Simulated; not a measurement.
Reactions of CH6GeO3 (`OC(O)[O][GeH3]`).

Program: an electronic-structure code. Geometries: PBE0-D4/def2-TZVP. ΔE: electronic, gas phase. CCSD(T)/CBS is the MP2 limit (def2-TZVPP, def2-QZVPP) plus CCSD(T) − MP2 in def2-TZVPP, frozen cores. This one scheme is used for every species. Functionals use def2-TZVPP. B3LYP here is the variant with VWN-RPA as its local correlation; programs differ in this. For Ge outer-core shells are correlated without core-valence functions, which leaves a few kJ/mol of doubt a bond. Scalar relativity is left out up to krypton. Each species was taken in one conformer, which may not be the lowest.

```json
{"reaction": "`OC(O)[O][GeH3]` + `C=C(F)F` → `FC(F)=[CH][GeH3]` + `OC(O)O`", "ωB97M-V (kJ/mol)": "34", "B3LYP-D4 (kJ/mol)": "38"}
{"reaction": "`OC(O)[O][GeH3]` + `O=CO` → `O=C[O][GeH3]` + `OC(O)O`", "ωB97M-V (kJ/mol)": "-6", "B3LYP-D4 (kJ/mol)": "-6"}
{"reaction": "`OC(O)[O][GeH3]` + `C=C(C)F` → `C/C(F)=[CH]/[GeH3]` + `OC(O)O`", "ωB97M-V (kJ/mol)": "35", "B3LYP-D4 (kJ/mol)": "37"}
{"reaction": "`OC(O)[O][GeH3]` + `O[SiH](F)S` → `O[SiH](F)[S][GeH3]` + `OC(O)O`", "ωB97M-V (kJ/mol)": "-23", "B3LYP-D4 (kJ/mol)": "-23"}
{"reaction": "`OC(O)[O][GeH3]` + `C[SiH2]Cl` → `C[SiH](Cl)[GeH3]` + `OC(O)O`", "ωB97M-V (kJ/mol)": "14", "B3LYP-D4 (kJ/mol)": "12"}
{"reaction": "`OC(O)[O][GeH3]` + `C[SiH3]` → `C[SiH2]C(O)O` + `[OH][GeH3]`", "ωB97M-V (kJ/mol)": "11", "B3LYP-D4 (kJ/mol)": "9"}
```

**Question.** Give the CCSD(T)/CBS values in the same order. (Estimate.)

**Answer.** The calculation gave: 33, -7, 32, -24, 11, 7 kJ/mol.

Largest T1 diagnostic: 0.016, for `O=CO`.

Wall times of runs on species here (5 to 13 atoms): PBE0-D4/def2-TZVPP single point (15 runs), 0.4 to 4.7 s each; wB97M-V/def2-TZVPP single point (15 runs), 1.3 to 17 s each; PBE0-D4/def2-TZVP relaxation (15 runs), 2.2 s to 2.2 min each; CCSD(T)/def2-QZVPP single point (2 runs), 29 s to 8 min each. They ran on 2 to 4 threads of various AMD EPYC, Arm Neoverse and Intel Xeon processors (where recorded). Some hosts were shared, so the times are rough. The program was a development build.
